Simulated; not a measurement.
`C[Se][BH][GeH3]` + `C[CH2][GaH][Cl]` → `C[Se][GaH][Cl]` + `CC[BH][GeH3]`  (redistribution)

Isolated molecules relaxed with PBE0-D4/def2-TZVP; ΔE leaves out vibrations. CCSD(T)/CBS adds triple-zeta CCSD(T) − MP2 to the extrapolated MP2 energy (def2 sets, frozen cores). DFT in def2-TZVPP. B3LYP here is the variant with VWN-RPA as its local correlation; programs differ in this. For Ga, Ge, Se outer-core shells are correlated without core-valence functions, which leaves a few kJ/mol of doubt a bond. Scalar relativity is left out up to krypton. Each species was taken in one conformer, which may not be the lowest.

```
             level  ΔE (kcal/mol)
         r2SCAN-D4           -4.2
          B3LYP-D4           -4.9
           ωB97X-V           -4.8
           ωB97M-V           -4.7
               PBE           -2.8
             B3LYP           -4.8
    MP2/def2-TZVPP           -2.3
CCSD(T)/def2-TZVPP           -2.7
```

What does CCSD(T)/CBS give? (Best estimate.)

Computed: -2.8 kcal/mol. The listed levels differ from it by -1.4, -2.1, -2.0, -1.9, 0.0, -2.0, 0.5, 0.1 kcal/mol.

Largest T1 diagnostic among the species: 0.013.

In def2-TZVPP, CCSD(T) changes the Hartree–Fock value by +6.4 kcal/mol (the triples alone add +1.0 kcal/mol) and MP2 changes it by +6.8 kcal/mol. From PBE to PBE0 (25 % exact exchange), in def2-TZVPP and without D4, ΔE moves by −1.3 kcal/mol.

CCSD(T)/CBS has its own doubt, a few kJ/mol and more with outer-core shells, so smaller differences from it don't rank the levels.

Wall times of runs on species here (8 to 13 atoms): PBE0-D4/def2-TZVPP single point (4 runs), 2.6 to 6 s each on 2 to 4 threads; CCSD(T)/def2-TZVPP single point (4 runs), 15 s to 5.4 min each on 2 to 4 threads, plus one NVIDIA H100 GPU for one of the runs. They ran on AMD EPYC 7R13 or Arm Neoverse V1 (where recorded). Some hosts and some GPUs were shared with other jobs. The program was a development build.
